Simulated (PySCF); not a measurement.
# Electron correlation in Ti (titanium, neutral)

[Ar] 3d2 4s2, high-spin 3F determinant. All numbers are calculated (PySCF 2.14, the spin-free X2C one-electron Hamiltonian (Gaussian nucleus), in jorge-TZP-DKH). Frozen: [Ne]; 12 electrons correlated.

```json
{"level": "CCSD", "correlation energy (mhartree)": "-332.45"}
{"level": "(T)", "correlation energy (mhartree)": "-9.66"}
{"level": "CCSD(T)", "correlation energy (mhartree)": "-342.11"}
```

Diagnostics: T1 = 0.019, D1 = 0.0692, largest double amplitude 0.126.

Cost of the coupled-cluster step: about 22 core-seconds, for 12 correlated electrons.

This basis was not built for core-valence correlation, so the inner-shell part is incomplete.
